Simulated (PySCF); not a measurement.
C2H7BFNO. Atoms are numbered in the order given.

```xyz
13

B     -0.0186    -0.7986     0.0000
F     -1.2148    -1.4015     0.0000
O      1.0617    -1.6255     0.0000
H      1.9061    -1.1703     0.0000
N      0.0223     0.6162     0.0000
C     -1.1845     1.4053     0.0000
C      1.2319     1.3899     0.0000
H     -1.2403     2.0579     0.8910
H     -1.2403     2.0579    -0.8910
H     -2.0621     0.7483     0.0000
H      1.3016     2.0422    -0.8905
H      1.3016     2.0422     0.8905
H      2.1250     0.7480     0.0000
```
Charge 0, spin multiplicity 1.

The structure is a stationary point at PBE0-D3(BJ)/def2-SVP. The structure was generated by enumeration, and PubChem lists no compound with its InChIKey, so it may never have been made. One conformer was computed; it need not be the lowest.

Calculation: HF/def2-TZVP in PySCF.

ESP charges are fitted to the potential on shells at 1.4 to 2.0 van der Waals radii. Atomic charges (e):

| atom | meta-Löwdin | ESP fit | IAO | Löwdin |
|---|---|---|---|---|
| B1 | 0.69 | 0.66 | 0.79 | -0.93 |
| F2 | -0.39 | -0.31 | -0.41 | 0.25 |
| O3 | [?] | -0.70 | -0.63 | 0.15 |
| H4 | [?] | 0.43 | 0.37 | 0.20 |
| N5 | [?] | -0.01 | -0.39 | 0.16 |
| C6 | -0.15 | -0.44 | -0.22 | -0.25 |
| C7 | -0.14 | -0.58 | -0.21 | -0.26 |
| H8 | 0.08 | 0.14 | 0.11 | 0.10 |
| H9 | 0.08 | 0.14 | 0.11 | 0.10 |
| H10 | 0.12 | 0.14 | 0.15 | 0.13 |
| H11 | 0.09 | 0.18 | 0.11 | 0.11 |
| H12 | 0.09 | 0.18 | 0.11 | 0.11 |
| H13 | 0.08 | 0.15 | 0.10 | 0.11 |

Question: Complete the blanks. (Estimate from the structure and the level; the computed values follow.)

Answer: 
- O3, meta-Löwdin: -0.59
- H4, meta-Löwdin: 0.35
- N5, meta-Löwdin: -0.30

Computed Mayer and Wiberg (Löwdin basis) orders of the bonds:
| bond | Mayer | Wiberg |
|---|---|---|
| B1–F2 | 1.02 | 1.94 |
| B1–O3 | 1.22 | 1.93 |
| O3–H4 | 0.87 | 0.95 |
| B1–N5 | 1.27 | 1.52 |
| N5–C6 | 0.90 | 1.25 |
| N5–C7 | 0.93 | 1.27 |
| C6–H8 | 0.99 | 0.92 |
| C6–H9 | 0.99 | 0.92 |
| C6–H10 | 0.99 | 0.90 |
| C7–H11 | 0.99 | 0.92 |
| C7–H12 | 0.99 | 0.92 |
| C7–H13 | 0.99 | 0.91 |
